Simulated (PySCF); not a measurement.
PySCF was given this input:
```python
from pyscf import gto, scf

mol = gto.M(
    atom='''
Si    1.469501    0.675243   -0.004315
C     0.249959   -0.773362   -0.140745
Si   -1.582865   -0.324499    0.068147
H     2.839701    0.182994   -0.185178
H     1.181014    1.668952   -1.040543
H     1.358676    1.297376    1.316715
H     0.513805   -1.524899    0.604684
H     0.384534   -1.254531   -1.110514
H    -1.982528    0.632796   -0.965442
H    -1.804865    0.261220    1.391816
H    -2.402995   -1.534148   -0.060719
''',
    basis='def2-sv(p)',
    charge=0,
    spin=4,
    verbose=4,
)

mf = scf.ROHF(mol)
mf.kernel()
```

Q: What does this run give for the Mulliken (on the basis functions themselves) charges in atom order, total energy, number of basis functions?

A: 
```json
{
  "Mulliken (on the basis functions themselves) charges in atom order": "Si1 -0.25, C2 0.20, Si3 -0.25, H4 -0.08, H5 0.04, H6 0.04, H7 0.15, H8 0.15, H9 0.04, H10 0.04, H11 -0.08",
  "total_energy": "-619.4850 Eh",
  "number_of_basis_functions": "66"
}
```

These values belong to the state on which the SCF converged, which isn't shown to be the lowest.
